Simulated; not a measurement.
`N[SiH2]N[SiH2]Cl` + `N=C=O` → `O=C=N[SiH2]Cl` + `N[SiH2]N`  (ligand exchange at the Si–N bond)

Gas-phase electronic energies from the program, PBE0-D4/def2-TZVP geometries. CCSD(T)/CBS is the MP2 limit (def2-TZVPP, def2-QZVPP) plus CCSD(T) − MP2 in def2-TZVPP, frozen cores. This one scheme is used for every species. DFT in def2-TZVPP. Each species was taken in one conformer, which may not be the lowest.

`N[SiH2]N[SiH2]Cl`:

```xyz
12

N    -0.643    2.071    0.464
Si   -1.035    0.540   -0.187
N     0.387   -0.279   -0.738
Si    1.069   -1.706   -0.099
Cl    2.212   -1.359    1.593
H    -0.064    2.169    1.283
H    -1.266    2.851    0.347
H    -1.984    0.833   -1.292
H    -1.644   -0.437    0.756
H     0.987    0.256   -1.353
H    -0.004   -2.631    0.318
H     1.986   -2.309   -1.091
```

`N=C=O`:

```xyz
4

N    -0.622    0.146   -0.423
C     0.491    0.000    0.025
O     1.607   -0.092    0.332
H    -1.476   -0.054    0.065
```

`O=C=N[SiH2]Cl`:

```xyz
7

O     2.436   -0.048   -1.728
C     1.528    0.148   -1.032
N     0.606    0.398   -0.310
Si   -0.803    0.089    0.589
Cl   -1.338   -1.878    0.420
H    -0.530    0.376    2.010
H    -1.899    0.916    0.051
```

`N[SiH2]N`:

```xyz
9

N     0.554    1.297   -0.374
Si    0.418   -0.323    0.159
N    -1.233   -0.772    0.116
H     0.228    1.583   -1.283
H     1.295    1.886   -0.035
H     1.083   -0.306    1.495
H     1.084   -1.370   -0.670
H    -1.498   -1.729   -0.042
H    -1.931   -0.266    0.635
```

```
    level  ΔE (eV)
r2SCAN-D4    -0.20
  PBE0-D4    -0.19
  ωB97X-V    -0.21
      PBE    -0.20
```

Problem. What does CCSD(T)/CBS give? (Estimate.)

Solution. Computed: -0.20 eV. The listed levels differ from it by 0.00, 0.01, -0.01, 0.00 eV.

Largest T1 diagnostic among the species: 0.018.

In def2-TZVPP, CCSD(T) changes the Hartree–Fock value by +0.16 eV (the triples alone add +0.03 eV) and MP2 changes it by +0.14 eV. The D4 term adds +0.07 eV with B3LYP and +0.04 eV with PBE0; it sums over pairs of atoms, weighted by their polarisabilities, and B3LYP, whose exchange is more repulsive, gets the larger term.

B3LYP here is the variant with VWN-RPA as its local correlation; programs differ in this.

CCSD(T)/CBS has its own doubt, a few kJ/mol and more with outer-core shells, so smaller differences from it don't rank the levels.

Wall times of runs on species here (4 to 12 atoms): PBE0-D4/def2-TZVPP single point (4 runs), 1.1 to 5.5 s each on 2 to 4 threads; r2SCAN-D4/def2-TZVPP single point (4 runs), 2.4 to 7 s each on 2 to 4 threads; wB97X-V/def2-TZVPP single point (4 runs), 3.2 to 11 s each on 2 to 4 threads; CCSD(T)/def2-QZVPP single point (3 runs), 12 to 28 s each on 2 threads, plus one NVIDIA H100 GPU for 2 of the runs; PBE0-D4/def2-TZVP relaxation (4 runs), 13 s to 3 min each on 2 to 4 threads; PBE0-D4/def2-TZVP vibrational analysis (3 runs), 16 s to 3 min each on 2 threads. They ran on AMD EPYC 7R13 or Arm Neoverse V1 (where recorded). Some hosts and some GPUs were shared with other jobs. The program was a development build.
